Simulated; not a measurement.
Reactions of CH4AlFN2, SMILES `N=[C](N)[AlH][F]`.

Program: an electronic-structure code. Geometries: PBE0-D4/def2-TZVP. ΔE: electronic, gas phase. CBS: MP2 limit from def2 TZ/QZ plus the TZ coupled-cluster correction, frozen cores. This one scheme is used for every species, atoms too. Functionals use def2-TZVPP. No spin–orbit coupling; open shells (•) take unrestricted orbitals. Spin–orbit coupling would lower the free atoms: a little for Al, C, F. def2 core potentials past Kr. Bonds to Te are less sure, by a few kJ/mol each and by 10 to 20 or more in all where they break to atoms, as the def2 sets lack core-valence functions. One conformer a species, not always the lowest.

```
                                               reaction  CCSD(T)/CBS(def2) (kJ/mol)
`N=[C](N)[AlH][F]` + H₂Te → `N=C(N)[TeH]` + `[F][AlH2]`                          19
    `N=[C](N)[AlH][F]` + H₂O → `N=[C](O)[AlH][F]` + NH₃                          12
   `N=[C](N)[AlH][F]` + HCl → `N=[C](Cl)[AlH][F]` + NH₃                           ?
     `N=[C](N)[AlH][F]` + NH₃ → `N=C(N)N` + `[F][AlH2]`                          13
       `N=[C](N)[AlH][F]` → Al• + C• + F• + 4 H• + 2 N•                        3325
```

Q: Fill in the missing values. (Estimate.)

A: the program gave: `N=[C](N)[AlH][F]` + HCl → `N=[C](Cl)[AlH][F]` + NH₃: +12.2 kJ/mol.

Largest T1 diagnostic: 0.018, for Al•.

Wall times of runs on species here (2 to 9 atoms): PBE0-D4/def2-TZVPP single point (10 runs), 0.2 to 3.9 s each; PBE0-D4/def2-TZVP vibrational analysis (10 runs), 0.8 s to 3.1 min each. They ran on 2 to 4 threads of various AMD EPYC, Arm Neoverse and Intel Xeon processors (where recorded). Some hosts were shared with other jobs. The program was a development build.
